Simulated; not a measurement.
Q: These are the eigenvalues of the occupied orbitals of an atom or ion with whole-number occupations (hartree). Calculated with a radial shooting solver on a logarithmic mesh with Libxc functionals: Dirac Kohn-Sham, PBEsol, spin-unpolarised, spherical densities, finite nucleus; Fermi nuclear charge, rms radius of each element as measured or else 0.836 A^(1/3) + 0.57 fm.

orbital  eigenvalue
1s1/2     -4362.882
2s1/2     -818.9607
2p1/2     -790.9644
2p3/2     -642.6246
3s1/2     -208.1108
3p1/2     -195.1649
3p3/2     -160.8933
3d3/2     -140.1144
3d5/2     -133.1976
4s1/2     -53.99479
4p1/2     -48.10403
4p3/2     -39.11657
4d3/2     -29.66283
4d5/2     -28.01444
4f5/2     -15.57999
4f7/2     -15.14635
5s1/2     -12.72461
5p1/2     -10.41061
5p3/2      -8.25118
5d3/2      -4.84595
5d5/2      -4.52489
6s1/2      -2.66018
6p1/2      -1.98199
6p3/2      -1.61898
5f5/2      -1.00072

Which element is it, and in what charge state? The configuration may be excited. Open shells, if any, fill j = l - 1/2 first.

A: Z = 93, neptunium, charge +3: Np3+ in [Rn] 5f4. The list shows which subshells hold electrons but not how many an open one holds; the 1s level, -4362.9 hartree, gives Z - s = 93.4 by -(Z - s)^2/2, which with screening and relativity narrows Z to a few neighbours, and the depths of the outer levels then fix element, charge and occupations together.

Time and hardware: the calculation behind this took 0.25 s on one thread (processor not recorded).
